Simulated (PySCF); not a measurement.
**Bk⁹⁰⁺: ionisation energy**

Bk⁹⁰⁺ [He] 2s2 2p3 (4S) → Bk⁹¹⁺ [He] 2s2 2p2 (3P), as a difference of total energies. Calculation: PySCF 2.14, in an uncontracted even-tempered set (18 s from 84 bohr⁻², ratio 2.2; 13 p from 110 bohr⁻², ratio 2.2; 5 d from 400 bohr⁻², ratio 2.4; 5 f from 600 bohr⁻², ratio 2.4; 4 g from 890 bohr⁻², ratio 2.4); scalar relativity by spin-free X2C-1e. Correlated levels: nothing frozen; virtual orbitals above 40 to 60 times the deepest correlated orbital energy dropped. The calculations carry no spin-orbit coupling.

| method | ionisation energy (eV) |
| --- | --- |
| UHF | 31386.5 |
| LDA | 31373.7 |
| PBE | 31378.1 |
| PBE0 | 31380.5 |
| r2SCAN | 31387.6 |
| B97-3 | 31378.5 |
| TPSS | 31378.9 |
| MP2 (all electrons) | 31387.2 |
| SCS-MP2 (all electrons) | 31386.7 |

Spin-orbit coupling is strong in these open shells (close to jj coupling). The scalar numbers leave it out and a first-order estimate fails, so it can dominate the gap to the real levels.

For this ion Breit and QED terms and the two-electron picture change, all absent here, outweigh the differences among the correlated methods.

For comparison: 29800 ± 300 eV (theoretical estimate listed by NIST; NIST Atomic Spectra Database, ionization energies).
